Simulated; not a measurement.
`BB(C)[SiH2]F` + `C[CH](F)[AlH2]` → `C[CH]([AlH2])[SiH2]F` + `BB(C)F`  (redistribution)

Computed with an electronic-structure code on PBE0-D4/def2-TZVP structures; ΔE is electronic, products minus reactants. CCSD(T)/CBS is the MP2 limit (def2-TZVPP, def2-QZVPP) plus CCSD(T) − MP2 in def2-TZVPP, frozen cores. DFT in def2-TZVPP. B3LYP here is the variant with VWN-RPA as its local correlation; programs differ in this. Each species was taken in one conformer, which may not be the lowest. Close contacts that the SMILES don't draw, and that count in the energies: F···Al 2.07 Å in `C[CH]([AlH2])[SiH2]F`.

```
             level  ΔE (kJ/mol)  difference from CCSD(T)/CBS
            PBE-D4       -244.9                         29.1
         r2SCAN-D4       -261.6                         12.4
           PBE0-D4       -257.9                         16.1
          B3LYP-D4       -255.3                         18.7
           ωB97M-V       -272.4                          1.6
            B2PLYP       -266.4                          7.6
            r2SCAN       -261.1                         12.9
              PBE0       -255.7                         18.3
             B3LYP       -250.9                         23.1
     HF/def2-TZVPP       -266.1                          7.9
   CCSD/def2-TZVPP       -273.3                          0.7
CCSD(T)/def2-TZVPP       -274.5                         -0.5
     HF/def2-QZVPP       -267.3                          6.7
    MP2/def2-QZVPP       -290.2                        -16.2
SCS-MP2/def2-QZVPP       -281.9                         -7.9
     MP2/CBS(def2)       -289.6                        -15.6
       CCSD(T)/CBS       -274.0                            0
```

Largest T1 diagnostic among the species: 0.013.

From PBE to PBE0 (25 % exact exchange), in def2-TZVPP and without D4, ΔE moves by −13.5 kJ/mol. The D4 term adds −4.4 kJ/mol with B3LYP and −2.2 kJ/mol with PBE0; it sums over pairs of atoms, weighted by their polarisabilities, and B3LYP, whose exchange is more repulsive, gets the larger term. In def2-TZVPP, CCSD(T) changes the Hartree–Fock value by −8.4 kJ/mol (the triples alone add −1.2 kJ/mol) and MP2 changes it by −24.0 kJ/mol.

CCSD(T)/CBS has its own doubt, a few kJ/mol and more with outer-core shells, so smaller differences from it don't rank the levels.

Wall times of runs on species here (9 to 13 atoms): PBE-D4/def2-TZVPP single point (4 runs), 1.9 to 3 s each; B3LYP-D4/def2-TZVPP single point (4 runs), 2.8 to 4.9 s each; B97M-V/def2-TZVPP single point (3 runs), 5.5 to 13 s each; wB97M-V/def2-TZVPP single point (4 runs), 7 to 13 s each; PBE0-D4/def2-TZVP relaxation (4 runs), 20 to 56 s each; PBE0-D4/def2-TZVP vibrational analysis (3 runs), 75 s to 2.7 min each. They ran on 2 to 4 threads of AMD EPYC 7B13 or Arm Neoverse V1 (where recorded). Some hosts were shared with other jobs. The program was a development build.
